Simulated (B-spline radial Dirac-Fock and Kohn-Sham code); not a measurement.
## The U-like isoelectronic sequence (92 electrons), Z = 92 to 102

Model: multi-electron Dirac-Fock with separately optimised hole states, Breit and Lamb-shift corrections added in first order. Program: a radial B-spline solver. Binding energies in eV, tabulated ground configurations. Correlation and solid-state effects are left out.

```
  ion     configuration    2p1/2      3s   4d5/2     5s  outermost level  NIST ionisation energy
    U  [Rn] 5f3 6d1 7s2  20954.4  5563.2   748.6  333.4        4.51 (6d)                 6.19405
  Np⁺  [Rn] 5f4 6d1 7s1        ?       ?       ?      ?                ?                       ?
 Pu²⁺          [Rn] 5f6  22283.6  5957.8   822.3  374.1       18.26 (5f)              21.1 ± 0.4
 Am³⁺          [Rn] 5f6  22984.5  6174.4   871.7  406.9       33.80 (5f)              36.8 ± 0.4
 Cm⁴⁺          [Rn] 5f6  23704.9  6398.6   923.8  442.1       51.33 (5f)                51 ± 1.9
 Bk⁵⁺          [Rn] 5f6  24445.1  6629.8   978.2  479.5       70.61 (5f)                70.1 ± 2
 Cf⁶⁺          [Rn] 5f6  25205.5  6868.0  1034.9  518.9       91.48 (5f)                  91 ± 2
 Es⁷⁺          [Rn] 5f6  25986.8  7113.6  1093.7  560.4       113.9 (5f)             112.9 ± 2.1
 Fm⁸⁺          [Rn] 5f6  26789.4  7366.3  1154.6  603.8    134.7 (6p3/2)                       –
 Md⁹⁺          [Rn] 5f6  27614.3  7626.7  1217.4  649.1    154.7 (6p3/2)                       –
No¹⁰⁺          [Rn] 5f6  28462.1  7894.6  1282.3  696.3    175.5 (6p3/2)                       –
```

Q: Fill in the row of Np⁺.

A: 2p1/2 21613.2, 3s 5760.8, 4d5/2 787.6, 5s 355.9, outermost 10.56 (6d), NIST – eV.

NIST's values are for the lowest levels; a dash marks a value that is missing or belongs to another shell. Their kind here: measured, semi-empirical, theoretical. Where a p, d or f shell is open in either ion the computed value averages over both j values and all terms, while the table refers to the lowest levels; that difference holds spin-orbit splitting (largest in heavy or highly charged ions), term energies where several electrons share open shells, and correlation, and it can reach 10 % or more.
